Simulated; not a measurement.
Program: an electronic-structure code. Geometries: PBE0-D4/def2-TZVP. ΔE: electronic, gas phase. CBS: MP2 limit from def2 TZ/QZ plus the TZ coupled-cluster correction, frozen cores. This one scheme is used for every species. DFT in def2-TZVPP. B3LYP here is the variant with VWN-RPA as its local correlation; programs differ in this. One conformer a species, not always the lowest.

`C[Si](O)(F)[SiH3]` + `O=C(O)O[SiH3]` → `C[Si](O)(O)F` + `O=C([SiH3])O[SiH3]`  (redistribution)

| level | ΔE (kcal/mol) | difference from CCSD(T)/CBS |
| --- | --- | --- |
| PBE-D4 | -22.1 | 6.6 |
| r2SCAN-D4 | -25.2 | 3.5 |
| PBE0-D4 | -22.2 | 6.5 |
| B3LYP-D4 | -26.7 | 2.0 |
| ωB97X-V | -24.7 | 4.0 |
| ωB97M-V | -27.4 | 1.3 |
| B2PLYP | -28.2 | 0.5 |
| PBE | -22.0 | 6.7 |
| r2SCAN | -25.2 | 3.5 |
| PBE0 | -22.2 | 6.5 |
| B3LYP | -26.6 | 2.1 |
| HF/def2-TZVPP | -26.6 | 2.1 |
| MP2/def2-TZVPP | -29.7 | -1.0 |
| SCS-MP2/def2-TZVPP | -29.6 | -0.9 |
| CCSD/def2-TZVPP | -27.6 | 1.1 |
| CCSD(T)/def2-TZVPP | -27.7 | 1.0 |
| HF/def2-QZVPP | -27.1 | 1.6 |
| MP2/def2-QZVPP | -30.4 | -1.7 |
| SCS-MP2/def2-QZVPP | -30.3 | -1.6 |
| HF/CBS(def2) | -27.1 | 1.6 |
| MP2/CBS(def2) | -30.6 | -1.9 |
| CCSD/CBS(def2) | -28.6 | 0.1 |
| CCSD(T)/CBS | -28.7 | 0 |

Largest T1 diagnostic among the species: 0.016.

In def2-TZVPP, CCSD(T) changes the Hartree–Fock value by −1.1 kcal/mol (the triples alone add −0.1 kcal/mol) and MP2 changes it by −3.1 kcal/mol.

CCSD(T)/CBS has its own doubt, a few kJ/mol and more with outer-core shells, so smaller differences from it don't rank the levels.

Wall times of runs on species here (9 to 12 atoms): PBE-D4/def2-TZVPP single point (4 runs), 2.5 to 4.2 s each on 2 to 4 threads; PBE0-D4/def2-TZVP vibrational analysis (3 runs), 1.8 to 2.9 min each on 2 to 4 threads, plus one NVIDIA H100 GPU for one of the runs. They ran on AMD EPYC 7R13 or Arm Neoverse V1. The hosts and some GPUs were shared, and the program was a development build.
